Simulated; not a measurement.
Consider the ligand exchange at the Si–O bond: `CSBO[SiH3]` + `[SiH3]P` → `[SiH3]P[SiH3]` + `CSBO`.

Calculated with an electronic-structure code (gas phase, PBE0-D4/def2-TZVP geometries, no zero-point term in ΔE). CCSD(T)/CBS is the MP2 limit (def2-TZVPP, def2-QZVPP) plus CCSD(T) − MP2 in def2-TZVPP, frozen cores. This one scheme is used for every species. Functionals use def2-TZVPP. HSE06 is defined as in plane-wave codes. One conformer a species, not always the lowest.

```csv
species,HSE06 energy (Eh)
`CSBO[SiH3]`,-829.80430
`[SiH3]P`,-633.59047
`[SiH3]P[SiH3]`,-924.17392
`CSBO`,-539.20337
```

(1) Work out ΔE.

Largest T1 diagnostic among the species: 0.013.

Answers

(1) ΔE = (-924.17392) + (-539.20337) − (-829.80430) − (-633.59047) = 0.01748 Eh = +0.48 eV. CCSD(T)/CBS gives +0.62 eV.

From PBE to PBE0 (25 % exact exchange), in def2-TZVPP and without D4, ΔE moves by +0.05 eV. At CCSD(T), def2-SVP lies −0.05 eV from the extrapolated value and def2-TZVPP +0.01 eV.

Wall times of runs on species here: PBE0-D4/def2-TZVP vibrational analysis (4 runs), 87 s to 3 min each. They ran on 2 to 4 threads of Arm Neoverse V1 or Arm Neoverse V2 (where recorded). Some shared hosts; development build.
